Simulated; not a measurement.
`[BH2][AlH][CH2][SiH3]` + H₂ → `[BH2][AlH2]` + `C[SiH3]` at 700 K and 1 bar (hydrogenolysis of the Al–C bond).

Program: an electronic-structure code. Geometries: PBE0-D4/def2-TZVP. ΔE: electronic, gas phase. CCSD(T)/CBS adds triple-zeta CCSD(T) − MP2 to the extrapolated MP2 energy (def2 sets, frozen cores). This one scheme is used for every species. One conformer a species, not always the lowest.

```csv
species,CCSD(T)/CBS energy (Eh),H − E (kJ/mol),S (J/(mol·K))
`[BH2][AlH][CH2][SiH3]`,-598.70247,294.4,516.3
H₂,-1.17544,46.8,155.3
`[BH2][AlH2]`,-269.14094,132.0,331.6
`C[SiH3]`,-330.73916,210.8,332.0
```

H − E and S are ideal-gas, rigid-rotor, harmonic terms from PBE0-D4/def2-TZVP, for one conformer and one mirror image of each species. For small species the MP2-based limit differs from directly extrapolated CCSD(T) by up to some mEh (0.8 for H₂); such offsets cancel only in part. 1 Eh = 2625.50 kJ/mol, R = 8.31446 J/(mol·K).

**Question.** By hand: ΔE, ΔH, ΔS and ΔG.

**Answer.** ΔE = (-269.14094) + (-330.73916) − (-598.70247) − (-1.17544) = -0.00219 Eh = -5.7 kJ/mol. Δ(H − E) = 132.0 + 210.8 − 294.4 − 46.8 = 1.6, so ΔH = -4.1 kJ/mol. ΔS = 331.6 + 332.0 − 516.3 − 155.3 = -8.0 J/(mol·K). ΔG = -4.1 − 700 × (-8.0)/1000 = 1.5 kJ/mol.

**Question.** By hand: the equilibrium constant, and the temperature at which ΔG would vanish if ΔH and ΔS stayed fixed.

**Answer.** log₁₀ K = −ΔG/(RT ln 10) = -0.1. ΔG = 0 at ΔH/ΔS = 512 K, though so small a ΔH makes that figure unsure.

TΔS isn't small against ΔH here. The sign of ΔG lies within the doubt. A doubt of 5 kJ/mol in ΔE shifts log₁₀ K by 0.4 here. Other conformers and mirror images would add mixing entropy, several J/(mol·K) or more a flexible species. Modes under 60 cm⁻¹, often nearly free rotors, make the harmonic entropy too high. These are equilibria of isolated gas molecules and say nothing of rates. Largest T1 diagnostic: 0.011 (customary marks: 0.02 for closed shells, 0.045 for open ones).

Wall times of runs on species here (2 to 12 atoms): PBE0-D4/def2-TZVP relaxation (4 runs), 0.15 to 26 s each; PBE0-D4/def2-TZVP vibrational analysis (4 runs), 0.15 s to 3.5 min each. They ran on 2 to 4 threads of Arm Neoverse V2 or Intel Xeon Platinum 8488C (where recorded). Some hosts were shared, and the program was a development build.
